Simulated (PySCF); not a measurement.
# Calculated properties of `c1ccn2ccnc2c1`

Species: C7H6N2.
Numbering: `[cH:1]1[cH:2][cH:3][n:4]2[cH:5][cH:6][n:7][c:8]2[cH:9]1` (hydrogens: H10 on C1; H11 on C2; H12 on C3; H13 on C5; H14 on C6; H15 on C9)

Among its groups: pyridine-type ring nitrogen and pyrrole-type ring nitrogen.

From PBE0-D3(BJ)/def2-TZVP geometry optimisation, gas phase (PySCF):

```yaml
Point_group: Cs
Rotational_constants_A_B_C: 4.044, 1.749, 1.221 GHz
```

B97-2/pcSseg-2 ground state and GIAO shieldings, non-relativistic (PySCF):

```yaml
Dipole_moment: 3.37 D
HOMO_energy: -5.99 eV
LUMO_energy: -1.13 eV
HOMO–LUMO_gap: 4.86 eV
13C_chemical_shifts_computed_TMS_as_zero_by_class: 152.2 (C8), 143.2 (C6), 130.8 (C3), 128.0 (C1), 126.1 (C9), 117.7 (C2), 115.3 (C5) ppm
1H_chemical_shifts_computed_TMS_as_zero_by_class: 8.33 (H12), 7.92 (H14), 7.90 (H15), 7.68 (H13), 7.31 (H10), 6.94 (H11) ppm
Isotropic_shieldings_of_nuclei_other_than_C_and_H_by_class: -17 (N7), 30 (N4) ppm
```

Monoisotopic mass (most abundant isotopes): 118.0531 u.

In atomic units the dipole is 1.32 e·bohr (1 au = 2.5417 D). With B = h/(8π²I), that is 505.379 GHz u Å² over I, the principal moments of inertia are 125.0, 289.0 and 414.0 u Å² (most abundant isotopes); the inertial defect Ic − Ia − Ib is 0.0 u Å² (zero for a rigid planar frame, negative otherwise). The rotational constants make it an asymmetric top with κ = (2B − A − C)/(A − C) = -0.63, nearer the prolate limit (−1).

Geometry: PBE0-D3(BJ)/def2-TZVP; no solvent, vibrations or thermal averaging.

Wall-clock times with 15 atoms in the input: B97-2/pcSseg-2 NMR shielding, 31 s; PBE0-D3(BJ)/def2-TZVP geometry optimisation, 2.5 min. They ran on 2 threads of AMD EPYC 9R45. Each time covers all that its run computed. The hosts were shared with other jobs, which can slow a run.
